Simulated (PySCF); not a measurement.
BeAt: frontier orbitals

PBE0 at R = 2.285 Å; Be cc-pVDZ, At cc-pVDZ-PP with ECP60; scalar-relativistic core potentials (PySCF 2.14). State: quartet, unpaired electrons σ ↑, π ↑↑, a mixture of terms (⟨Lz²⟩ = 2.0), a second solution, started from another occupation. Only the outer orbitals are listed, counted within each symmetry, core potentials removing the inner ones.

| spin | orbital | occ. | ε (eV) | on Be (%) | main shells (%) |
| --- | --- | --- | --- | --- | --- |
| α | 5σ | 1 | -23.42 | 3 | 97 At s |
| α | 6σ | 1 | -10.97 | 24 | 75 At p, 17 Be s |
| α | 3π | 1 | -10.36 | 3 | 97 At p |
| α | 3π | 1 | -9.29 | 3 | 97 At p |
| α | 7σ | 1 | -5.31 | 93 | 78 Be s, 14 Be p |
| α | 4π | 1 | -3.16 | 95 | 95 Be p |
| α | 4π | 0 | -1.00 | 95 | 95 Be p |
| α | 8σ | 0 | 0.78 | 104 | 97 Be p, 8 Be s |
| α | 9σ | 0 | 3.35 | 70 | 37 Be s, 33 Be p, 29 At d |
| β | 5σ | 1 | -22.34 | 3 | 97 At s |
| β | 6σ | 1 | -10.16 | 20 | 79 At p, 11 Be s, 8 Be p |
| β | 3π | 1 | -8.87 | 3 | 97 At p |
| β | 3π | 0 | -6.60 | 3 | 98 At p |
| β | 7σ | 0 | -1.04 | 99 | 101 Be s |
| β | 4π | 0 | 0.38 | 94 | 93 Be p |

Problem. Which are the highest filled and the lowest empty level, where do they sit, and how wide is the gap?

Solution. Highest filled α 4π at -3.16 eV (in %: 95 Be p); lowest empty β 3π at -6.60 eV (in %: 98 At p); the gap at PBE0 is -3.44 eV.

* bond order (Mayer): 0.74
* ⟨S²⟩: 3.752
* charge on Be (Mulliken, basis-dependent): -0.46
* charge on Be (Löwdin, basis-dependent): -0.62
* dipole moment (positive dipole means Be(−)At(+)): 4.65 D

Shares are Mulliken populations and can fall outside 0 to 100 %.

These are scalar-relativistic numbers at best; spin–orbit coupling would shift them, the dissociation energy most. Counting both spins, an empty level lies below a filled one in this solution, because spin and occupation are held.
